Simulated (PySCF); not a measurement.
Li, charge +1, singlet.

PySCF was given this input:
```python
from pyscf import gto, scf, dft

mol = gto.M(
    atom='''
Li    0.000000    0.000000    0.000000
''',
    basis='def2-tzvp',
    charge=1,
    spin=0,
    verbose=4,
)

mf = dft.RKS(mol)
mf.xc = 'm06'
mf.kernel()
```

### Question
Give the HOMO-LUMO gap at the level PySCF with M06/def2-TZVP.

### Answer
56.52 eV

### Question
Estimate the number of basis functions that M06/def2-TZVP returns for this input.

### Answer
14

### Question
What total energy does M06/def2-TZVP give?

### Answer
-7.291098 Ha

### Question
What HOMO energy does M06/def2-TZVP give?

### Answer
-64.63 eV
